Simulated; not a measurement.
Reactions of BFH4N2, SMILES `NB(N)F`.

Computed with an electronic-structure code on PBE0-D4/def2-TZVP structures; ΔE is electronic, products minus reactants. CCSD(T)/CBS is the MP2 limit (def2-TZVPP, def2-QZVPP) plus CCSD(T) − MP2 in def2-TZVPP, frozen cores. This one scheme is used for every species. Double bonds are as drawn, so ΔE can hold a change between cis and trans. DFT in def2-TZVPP. B3LYP here is the variant with VWN-RPA as its local correlation; programs differ in this. def2 core potentials past Kr. For Br, Ge, Se, Sn outer-core shells are correlated without core-valence functions, which leaves a few kJ/mol of doubt a bond. Scalar relativity is left out up to krypton. One conformer a species, not always the lowest.

| reaction | B3LYP-D4 (kJ/mol) | MP2/CBS(def2) (kJ/mol) | r2SCAN-D4 (kJ/mol) | PBE-D4 (kJ/mol) |
| --- | --- | --- | --- | --- |
| `NB(N)F` + `FC=[Se]` → `NB(F)F` + `NC=[Se]` | -137 | -135 | -138 | -131 |
| `NB(N)F` + `C[SiH2][SiH2][SiH2]F` → `C[SiH2]B(N)F` + `N[SiH2][SiH2]F` | 83 | 81 | 89 | 87 |
| `NB(N)F` + `C[SiH2]O[SiH3]` → `C[SiH2]OB(N)F` + `N[SiH3]` | 26 | 27 | 24 | 22 |
| `NB(N)F` + `[CH3][GeH2][SiH2]Cl` → `CB(N)N` + `[F][GeH2][SiH2]Cl` | 73 | 79 | 75 | 71 |
| `NB(N)F` + `C=C[SiH](Cl)Br` → `NB(F)Br` + `C=C[SiH](N)Cl` | 46 | 46 | 45 | 44 |
| `NB(N)F` + `B/C=C/[SiH3]` → `NB(F)/C=C/[SiH3]` + `BN` | -56 | -53 | -58 | -62 |
| `NB(N)F` + `[NH2][Sn]([F])([F])[SeH]` → `NB(F)[SeH]` + `[NH2][Sn]([NH2])([F])[F]` | 118 | 111 | 114 | 111 |
| `NB(N)F` + `C/C=[C](\[AlH2])Br` → `NB(F)Br` + `C/C=[C](\N)[AlH2]` | 18 | 20 | 12 | 8 |
| `NB(N)F` + `[NH2][GeH2][CH2]O` → `NB(O)F` + `N[CH2][GeH2][NH2]` | -27 | -34 | -27 | -23 |
| `NB(N)F` + CH₃OH → `COB(N)F` + NH₃ | -34 | -33 | -35 | -31 |

Task: Give the CCSD(T)/CBS values in the same order. (An estimate is asked.)

Result: The calculation gave: -131, 82, 25, 78, 45, -54, 110, 22, -33, -34 kJ/mol.

Largest T1 diagnostic: 0.017, for `NC=[Se]`.

Wall times of runs on species here (4 to 14 atoms): PBE-D4/def2-TZVPP single point (30 runs), 0.65 to 6 s each on 2 to 4 threads, plus one NVIDIA H100 GPU for 2 of the runs; PBE0-D4/def2-TZVP vibrational analysis (23 runs), 7.5 s to 6.1 min each on 2 to 4 threads. They ran on various AMD EPYC, Arm Neoverse and Intel Xeon processors (where recorded). Some hosts and some GPUs were shared, so the times are rough. The program was a development build.
